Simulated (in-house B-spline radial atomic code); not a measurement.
Whole-atom quantities along the 36-electron series, configuration [Ar] 3d10 4s2 4p6. Breit and QED terms are first order and not part of the total energy; the density at the nucleus is averaged over the nuclear charge. Computed with a radial B-spline atomic code at the basis-set limit: Dirac-Hartree-Fock, average of the configuration, finite nuclei.

For ions that NIST doesn't list, the configuration is carried over from the isoelectronic series.

```csv
ion,Z,E/Z² (Eh),Σ<r²> (bohr²),n(0)/Z³ (bohr⁻³),Lamb diamagnetic shielding (ppm),repulsion over attraction,Breit energy (eV),vacuum polarisation (eV),Dirac less non-relativistic energy (Eh)
Sg70+,106,-3.2301,0.84386,14.539,15398.3,0.0572,1604.33,-531.36,-4760.67
Bh71+,107,-3.2465,0.82147,15.407,15698,0.056371,1662.44,-567.25,-4993.85
Hs72+,108,-3.2631,0.79982,16.369,16007.2,0.055545,1722.52,-605.93,-5237.87
Mt73+,109,?,?,?,?,?,?,?,?
Ds74+,110,-3.2973,0.75861,18.254,16650.4,0.053917,1848.56,-690.58,-5757.4
Rg75+,111,-3.315,0.73898,19.414,16989.2,0.053103,1914.97,-738.32,-6036.08
Cn76+,112,?,?,?,?,?,?,?,?
Fl78+,114,-3.3704,0.68367,23.27,18072.8,0.050687,2128.38,-903.32,-6949.77
Mc79+,115,-3.3897,0.66635,24.82,18460.9,0.049883,2204.8,-967.43,-7283.6
Lv80+,116,-3.4095,0.64954,26.41,18862.1,0.049085,2283.93,-1035.99,-7632.22
Ts81+,117,?,?,?,?,?,?,?,?
Og82+,118,-3.4507,0.61739,30.093,19713.3,0.047487,2451.46,-1190.7,-8380.67
```

Question: Fill in the row of Mt73+.

Answer: E/Z² (Eh): -3.28; Σ<r²> (bohr²): 0.77888; n(0)/Z³ (bohr⁻³): 17.257; Lamb diamagnetic shielding (ppm): 16323.6; repulsion over attraction: 0.05473; Breit energy (eV): 1784.46; vacuum polarisation (eV): -646.63; Dirac less non-relativistic energy (Eh): -5491.68.

Question: Fill in the row of Cn76+.

Answer: E/Z² (Eh): -3.333; Σ<r²> (bohr²): 0.71996; n(0)/Z³ (bohr⁻³): 20.602; Lamb diamagnetic shielding (ppm): 17338.2; repulsion over attraction: 0.052295; Breit energy (eV): 1983.63; vacuum polarisation (eV): -789.31; Dirac less non-relativistic energy (Eh): -6326.99.

Question: Fill in the row of Ts81+.

Answer: E/Z² (Eh): -3.4298; Σ<r²> (bohr²): 0.63323; n(0)/Z³ (bohr⁻³): 28.181; Lamb diamagnetic shielding (ppm): 19279.5; repulsion over attraction: 0.048286; Breit energy (eV): 2366.12; vacuum polarisation (eV): -1110.37; Dirac less non-relativistic energy (Eh): -7997.8.

Question: With what power of Z does the column «Dirac less non-relativistic energy (Eh)» change over this range?

Answer: A fit of the logarithm of its size against log Z from Z = 106 to 118 has slope 5.27. An unscreened hydrogenic electron would give 4 at low Z; screening makes the apparent power larger near the neutral end, and relativity raises it again at high Z.

Timing: 24 timed runs behind this took 0.04 to 1.6 s of wall time each (median 0.24 s), on one thread (processor not recorded).
